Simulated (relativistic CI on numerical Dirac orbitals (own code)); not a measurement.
# What each ingredient does to the levels of Mt⁷⁺

Base calculation: Dirac-Coulomb-Breit CI, separate exchange-only KLI orbitals for each configuration, QED by a radiative potential, unscaled Slater integrals.

CI space (outside the closed core [Xe] 4f14 5d10 5f14 6s2): 6p6 6d2, 6p6 6d 7s, 6p6 7s2, 6p6 6d 6f, 6p6 7s 7p, 6p6 6d 7p, 6p5 6d3, 6p6 6f 7s, 6p6 6f2, 6p6 7p2, 6p6 6d 6g, 6p6 6d 7d, 6p6 6d 8s, 6p6 5g 7s, 6p6 6f 7p, 6p6 5g2. Levels of other configurations are missing.

Variants: (1) valence Slater integrals scaled by 0.9; (2) configuration mixing switched off; (3) QED terms removed. Shifts of the energy above 6p6 6d2 3F_2, in cm⁻¹, for the lowest level and the first level of each name with at least 55 % of one term (blank where a level changes its place among those of its configuration and J or its character, or is not in the variant):

```
          Level      Base     Δ(1)     Δ(2)     Δ(3)
   6p6 6d2 3F_2       0.0      0.0      0.0      0.0
   6p6 6d2 3P_0   18771.1  -1618.9   +770.0     -4.2
   6p6 6d2 3F_3   22538.7   +159.9   -358.6    -48.6
   6p6 6d2 3F_4   33699.6   -625.4     +8.9    -55.4
   6p6 6d2 3P_1   35342.0  -1081.6    +64.7    -48.0
   6p6 6d2 1G_4   54092.2   -749.7    -12.8    -93.4
   6p6 6d2 1S_0   80480.8  -3051.4  +3551.6   -116.9
 6p6 6d 7s 3D_1   88272.4   -359.5   -153.1   -861.6
 6p6 6d 7s 3D_2   92248.4   -641.8   -377.9   -846.5
 6p6 6d 7s 3D_3  113592.5   -248.3    +36.6   -916.7
 6p6 6d 7s 1D_2  124458.5  -1502.2   -552.1   -876.4
6p6 6d 7p 3F°_2  175024.0   +193.6   +756.5   -275.1
6p6 6d 7p 3D°_1  182343.3   -263.5  +4436.5   -281.5
   6p6 7s2 1S_0  187539.7   -341.6  +1739.1  -1712.5
```

At this charge configurations can still be misplaced by up to about 7 % of their energy. Terms inside the open d or f shell come out 10 to 20 % too wide with unscaled integrals. Levels and lines within the n = 5 or 6 shells can be off by up to 10 % or somewhat more, and those that change n by about 2 %, since core polarisation is missing.

Ionisation energy from the two ground configurations alone: base 94.38 eV; valence Slater integrals scaled by 0.9 94.3 eV; QED terms removed 94.36 eV. The NIST ASD value (theoretical) is 94 eV.

LS names give the leading component of a level, which can be under half, so a name can repeat, a term be missing and a line seem to break the LS rules.

Cost: 4 timed runs behind this took 2.1 to 2.3 s of wall time each, on one thread (processor not recorded).
